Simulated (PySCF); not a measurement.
This PySCF input asks for the NMR shieldings of SMILES B[C@H]([AlH][F])C(C)C, C4H11AlBF; the geometry comes from GFN2-xTB.

```python
import basis_set_exchange as bse
import numpy as np
from pyscf import gto, dft
from pyscf.prop import nmr

atoms = """
B     1.272776   -1.685171    0.064025
C     0.578300   -0.531108   -0.637742
Al    1.843683    0.506277    0.616645
F     3.351667    0.941487    0.104799
C    -0.882104   -0.120743   -0.528143
C    -1.045258    1.345940   -0.923421
C    -1.422574   -0.340000    0.880392
H     2.357384   -1.984828   -0.307788
H     0.803314   -2.269574    0.968885
H     0.983179   -0.257274   -1.623461
H     1.500851    1.157064    1.958339
H    -1.465794   -0.732004   -1.230166
H    -0.685360    1.519042   -1.936199
H    -2.086646    1.658254   -0.872115
H    -0.458942    1.970039   -0.239738
H    -0.784322    0.181336    1.596236
H    -2.436775    0.044099    0.967800
H    -1.432138   -1.396519    1.129996
"""
names = dict.fromkeys(["B", "C", "Al", "F", "H"], "pcSseg-1")
basis = {el: gto.basis.parse(bse.get_basis(n, elements=[el], fmt="nwchem")) for el, n in names.items()}
mol = gto.M(atom=atoms, basis=basis, charge=0, verbose=0)
mf = dft.RKS(mol, xc="PBE0")
mf.grids.level = 2
mf.grids.alignment = dft.numint.BLKSIZE   # the property module wants whole blocks of grid points
mf.conv_tol = 1e-9
mf.kernel()

calc = nmr.RKS(mf)   # GIAO
C = mf.mo_coeff
Co = C[:, mf.mo_occ > 0]
resp = mf.gen_response(singlet=True, hermi=2)
def vind(x):   # induced exchange potential for any number of trial vectors
    d = np.einsum("pi,xij,qj->xpq", C, 2 * x.reshape(-1, C.shape[1], Co.shape[1]), Co, optimize=True)
    return np.einsum("xpq,pi,qj->xij", resp(d - d.transpose(0, 2, 1)), C, Co, optimize=True).ravel()
mo1, _ = nmr.rhf.solve_mo1(calc, with_cphf=vind)
sigma = calc.kernel(mo1)
for i, s in enumerate(sigma):   # ppm
    print("%2d %-2s %9.2f" % (i, mol.atom_pure_symbol(i), np.trace(s) / 3))
```

Problem. What are the results?

Solution. 
```
 0 B      38.18
 1 C      55.20
 2 Al    327.71
 3 F     267.24
 4 C     150.38
 5 C     155.96
 6 C     162.28
 7 H      24.40
 8 H      24.70
 9 H      25.76
10 H      26.87
11 H      29.44
12 H      30.28
13 H      30.30
14 H      31.10
15 H      30.21
16 H      30.37
17 H      29.20
```

These numbers come from an equivalent density-fitted implementation of the same equations, which agrees with the script to about 0.01 ppm for H and up to a few tenths of a ppm for heavy atoms, so last digits may differ.

Size and cost of the density-fitted run: 181 basis functions, 25 s wall time on 1 thread of an Arm Neoverse V2, shared host; peak memory 0.76 GiB.
